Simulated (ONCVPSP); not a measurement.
Debugging a pseudopotential input (Cf (Z = 98), ONCVPSP 4.0.1)

Command:

```bash
oncvpsp.x < Cf.dat > Cf.out
```

Input:

```
# ATOM AND REFERENCE CONFIGURATION
# atsym  z   nc   nv     iexc    psfile
  Cf 98.00   15    3  -106131      upf
#
#   n    l    f
    1    0    2.00
    2    0    2.00
    2    1    6.00
    3    0    2.00
    3    1    6.00
    3    2   10.00
    4    0    2.00
    4    1    6.00
    4    2   10.00
    4    3   14.00
    5    0    2.00
    5    1    6.00
    5    2   10.00
    6    0    2.00
    6    1    6.00
    5    3   10.00
    7    0    1.75
    7    1    0.25
#
# PSEUDOPOTENTIAL AND OPTIMIZATION
# lmax
    3
#
#   l,   rc,      ep,       ncon, nbas, qcut
    0    3.40    0.00    4    7    1.50
    1    4.00    0.00    4    7    2.20
    2    4.25    0.44    3    7    2.30
    3    1.60    0.00    3    7    9.80
#
# LOCAL POTENTIAL
# lloc, lpopt,  rc(5),   dvloc0
    4    5    1.35    3.00
#
# VANDERBILT-KLEINMAN-BYLANDER PROJECTORs
# l, nproj, debl
    0    3    2.80
    1    3    1.80
    2    2    0.40
    3    0    1.30
#
# MODEL CORE CHARGE
# icmod, fcfact, rcfact
    2    0.55    1.00
#
# LOG DERIVATIVE ANALYSIS
# epsh1, epsh2, depsh
   -2.00    5.00    0.02
#
# OUTPUT GRID
# rlmax, drl
    6.00    0.01
#
# TEST CONFIGURATIONS
# ncnf
    4
# nvcnf
#   n    l    f
    3
    5    3   10.00
    7    0    2.00
    7    1    0.00
#
    3
    5    3   10.00
    7    0    1.00
    7    1    0.00
#
    3
    5    3   10.00
    7    0    0.00
    7    1    0.00
#
    3
    5    3    9.00
    7    0    2.00
    7    1    0.00
#
```

Output (end):

```
    Residual kinetic energy error=  1.42D-03 Ha

    Energy error per electron        Cutoff
         Ha          eV             Ha
         0.01000     0.27211        2.05
         0.00100     0.02721        3.02
         0.00010     0.00272       10.81
         0.00001     0.00027       21.15

Calculating optimized projector #   2

 for l=   2

    Fraction of norm inside rc  0.169308
    Optimizing pswf for qcut=   2.30 a_B^-1,  ecut=   2.63 Ha
    Residual kinetic energy error=  5.72D-03 Ha

    Energy error per electron        Cutoff
         Ha          eV             Ha
         0.01000     0.27211        2.39
         0.00100     0.02721        4.11
         0.00010     0.00272       11.27
         0.00001     0.00027       14.86

Construct Vanderbilt / Kleinmman-Bylander projectors

B matrix Hermiticity error, ll=   0
   1   2    9.7202E-05
   1   3    1.9219E-04
   2   3   -1.6575E-04

  Orthonormal projector coefficients  1.1649E+01  3.6909E+00  7.5544E-01

B matrix Hermiticity error, ll=   1
   1   2    3.2186E-05
   1   3    4.9104E-05
   2   3   -8.6366E-05

  Orthonormal projector coefficients  6.2545E+00  1.3624E+00  2.3178E-01

B matrix Hermiticity error, ll=   2
   1   2   -1.2847E-05

  Orthonormal projector coefficients  8.4484E+00 -7.2828E-01
oncvpsp: lschvkbb ERROR   4   3 100
```

Problem. This input was made by a single change from one that runs to its end. What was changed?

Solution. The change: nproj of l = 3 set to 0. The program stops during the generation: "oncvpsp: lschvkbb ERROR 4 3 100". Messages: WARNING this state with energy -0.03695476; WARNING wellstate: localized bound state found for n= 6 l= 2; WARNING will be used for the first projector.

Of two timed runs behind this (1 unconverged or failed), the shorter lasted 3.5 s of wall time and the longer 7.3 s, on one thread (processor not recorded).
